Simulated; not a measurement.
Reactions of `CO[Si](C)(N)F`.

Calculated with an electronic-structure code (gas phase, PBE0-D4/def2-TZVP geometries, no zero-point term in ΔE). CCSD(T)/CBS is the MP2 limit (def2-TZVPP, def2-QZVPP) plus CCSD(T) − MP2 in def2-TZVPP, frozen cores. This one scheme is used for every species. DFT in def2-TZVPP. Open shells (•) are unrestricted, without spin–orbit coupling. For Se outer-core shells are correlated without core-valence functions, which leaves a few kJ/mol of doubt a bond. Scalar relativity is left out up to krypton. Each species was taken in one conformer, which may not be the lowest.

| reaction | PBE0-D4 (eV) | B2PLYP (eV) | PBE-D4 (eV) |
| --- | --- | --- | --- |
| `CO[Si](C)(N)F` + PH₃ → `C[Si](N)(F)P` + CH₃OH | 0.88 | 1.05 | 0.81 |
| `CO[Si](C)(N)F` → `CO[Si]F` + CH₃NH₂ | 3.15 | 2.99 | 2.92 |
| `CO[Si](C)(N)F` + H₂ → `CO[SiH](N)F` + CH₄ | -0.15 | -0.24 | -0.13 |
| `CO[Si](C)(N)F` → `[CH3]`• + `CO[Si](N)F`• | 4.28 | 4.23 | 4.22 |
| `CO[Si](C)(N)F` + SiH₄ → `CO[Si](N)(F)[SiH3]` + CH₄ | 0.06 | 0.15 | -0.01 |
| `CO[Si](C)(N)F` → `CF` + `CO[Si]N` | 4.05 | 3.94 | 3.82 |
| `CO[Si](C)(N)F` + H₂O → `CO[Si](C)(N)O` + H–F | 0.50 | 0.54 | 0.50 |
| `CO[Si](C)(N)F` + H₂Se → `CO[Si](C)(F)[SeH]` + NH₃ | 0.03 | 0.13 | -0.01 |
| `CO[Si](C)(N)F` → `COC` + `N[Si]F` | 3.53 | 3.40 | 3.29 |
| `CO[Si](C)(N)F` + `C=C` → `C=C[Si](N)(F)OC` + CH₄ | -0.06 | -0.06 | -0.08 |

Q: Give the CCSD(T)/CBS values in the same order. (Estimate.)

A: The calculation gave: 1.00, 3.15, -0.16, 4.44, 0.15, 4.11, 0.51, 0.05, 3.56, -0.06 eV.

Largest T1 diagnostic: 0.014, for `CO[Si]F`.

Wall-clock times of runs on species here (2 to 15 atoms): PBE0-D4/def2-TZVPP single point (25 runs), 0.05 to 8 s each on 2 to 4 threads, plus one NVIDIA H100 GPU for 5 of the runs; PBE0-D4/def2-TZVP vibrational analysis (18 runs), 0.15 to 87 s each on 2 to 4 threads. They ran on various AMD EPYC and Arm Neoverse processors (where recorded). Some hosts and some GPUs were shared, and the program was a development build.
